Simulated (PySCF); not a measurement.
The aim was a calculation of AsGa (SMILES [Ga]=[As]), triplet, at a GFN2-xTB geometry (such geometries of metal compounds can be far from the true shape) with PySCF with HF/6-31G, TDA.

Here is a job for PySCF.
```python
from pyscf import gto, scf, tdscf

mol = gto.Mole()
mol.atom = '''
    Ga   -0.000000   -0.000000   -1.214545
    As    0.000000    0.000000    1.140936
'''
mol.basis = 'sto-3g'
mol.charge = 0
mol.spin = 2
mol.verbose = 4
mol.build()

mf = scf.UHF(mol)
mf.kernel()
td = mf.TDA()
td.nstates = 5
td.kernel()
td.analyze()
```

The log (banner, timings and long lists left out):

```
      25b ->   32b      0.15368
      31b ->   32b     -0.97365
      31b ->   36b      0.14562
Excited State   3:      0.47549 eV   2607.52 nm  f=0.0000
      26a ->   34a      0.63011
      28a ->   34a     -0.23349
      26b ->   33b     -0.53173
      26b ->   35b      0.19378
      28b ->   33b     -0.24165
      29b ->   32b     -0.36657
Excited State   4:      0.54044 eV   2294.14 nm  f=0.0000
      27a ->   34a      0.24526
      28a ->   35a     -0.10328
      27b ->   33b     -0.90181
      27b ->   35b      0.32420
Excited State   5:      0.60062 eV   2064.28 nm  f=0.0000
      29a ->   35a     -0.70823
      32a ->   35a     -0.20765
      25b ->   33b      0.15805
      31b ->   33b     -0.57672
      31b ->   35b     -0.28257

** Transition electric dipole moments (AU) **
state          X           Y           Z        Dip. S.      Osc.
  1        -0.0724     -0.0071      0.0000      0.0053      0.0000
  2        -0.0240      0.2436      0.0000      0.0599      0.0004
  3         0.0382      0.0038      0.0000      0.0015      0.0000
  4        -0.0003      0.0035     -0.0000      0.0000      0.0000
  5         0.0000     -0.0000     -0.0000      0.0000      0.0000

** Transition velocity dipole moments (imaginary part, AU) **
state          X           Y           Z        Dip. S.      Osc.
  1        -0.1164     -0.0115      0.0000      0.0137      1.8154
  2        -0.0042      0.0422      0.0000      0.0018      0.1099
  3        -0.0502     -0.0049      0.0000      0.0025      0.0972
  4         0.0181     -0.1838     -0.0000      0.0341      1.1450
  5        -0.0000     -0.0000     -0.0000      0.0000      0.0000

** Transition magnetic dipole moments (imaginary part, AU) **
state          X           Y           Z
  1        -0.0203      0.2063      0.0000
  2        -0.4937     -0.0487     -0.0000
  3        -0.0332      0.3366     -0.0000
  4         0.0437      0.0043     -0.0000
  5         0.0000     -0.0000     -0.6630
```

Task: Why isn't this the intended calculation, and what should change?

Result: A minimal basis was used for excited states. The run doesn't converge: `WARN: Ground state SCF is not converged`. Mend: 6-31G.
```diff
 '''
-mol.basis = 'sto-3g'
+mol.basis = '6-31g'
 mol.charge = 0
```
The mended run converges to -4156.75206 Eh.
